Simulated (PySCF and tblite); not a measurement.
Values are calculated unless marked as measured or tabulated.
System: C5H7FSi, numbered as in [F:1][C:2]1=[CH:3][C@H:4]([SiH3:5])[CH:6]=[CH:7]1.

For the shift of H on C4 from C4 to C6: electronic barrier 26.66 kcal/mol, zero-point change -2.71 kcal/mol, thermal and entropy terms at 298.15 K a further -0.06 kcal/mol (symmetry numbers apart). The minimum is C1, the saddle C1. Level: PBE0/pcSseg-1 + D3(BJ), IEF-PCM dimethylsulfoxide on PBE0-D3(BJ)/def2-SVP stationary points, with GFN2-xTB thermal terms. Rates follow Eyring's equation with the number of equivalent paths and no tunnelling. (PySCF 2.14 with density fitting, tblite 0.8.)

**Question.** How many equivalent paths lead out of the minimum?

**Answer.** 1: the symmetry number of the minimum is 1, that of the saddle displaced along its mode 1.

**Question.** Work out the rate at 298.15 K.

**Answer.** ΔG‡ = 23.89 kcal/mol; k_B T/h = 6.2×10¹² s⁻¹; exp(−ΔG‡/RT) = 3.1×10⁻¹⁸; times 1 gives k = 1.9×10⁻⁵ s⁻¹.

Tunnelling of the moving H, left out here, will speed the real process.

The calculation behind this (14 atoms in its input) needed 4.2 min of wall time on one thread of Arm Neoverse V1, with a peak memory of 0.86 GiB. The host was shared, so the time is rough.
